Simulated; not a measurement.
All-electron atom: Ra VII in [Hg] 6p2. Method: Dirac Kohn-Sham, PBE, spin-unpolarised, spherical densities, point nucleus; open shells are shared between the two j in proportion to 2j + 1; computed with a radial shooting solver on a logarithmic mesh with Libxc functionals.

Spin-orbit splittings of the eigenvalues, e(l+1/2) - e(l-1/2), with zeta = 2 splitting/(2l+1) and mean radii in bohr:

shell  occ.  splitting (eV)  zeta (eV)  <r> j=l-1/2  <r> j=l+1/2
2p        6            3077       2051      0.04920      0.05890
3p        6           700.4      466.9       0.1480       0.1655
3d       10           145.2      58.07       0.1431       0.1484
4p        6           178.3      118.9       0.3429       0.3785
4d       10           33.12      13.25       0.3778       0.3887
4f       14           8.238      2.354       0.3848       0.3904
5p        6           39.30      26.20       0.7666       0.8465
5d       10           5.679      2.272       0.9676       0.9962
5f        0          0.5842     0.1669        1.517        1.537
6p        2           7.756      5.171        1.725        1.886
6d        0           1.032     0.4127        2.320        2.369

Run time: the calculation behind this needed 0.36 s (wall time) on one thread (processor not recorded).
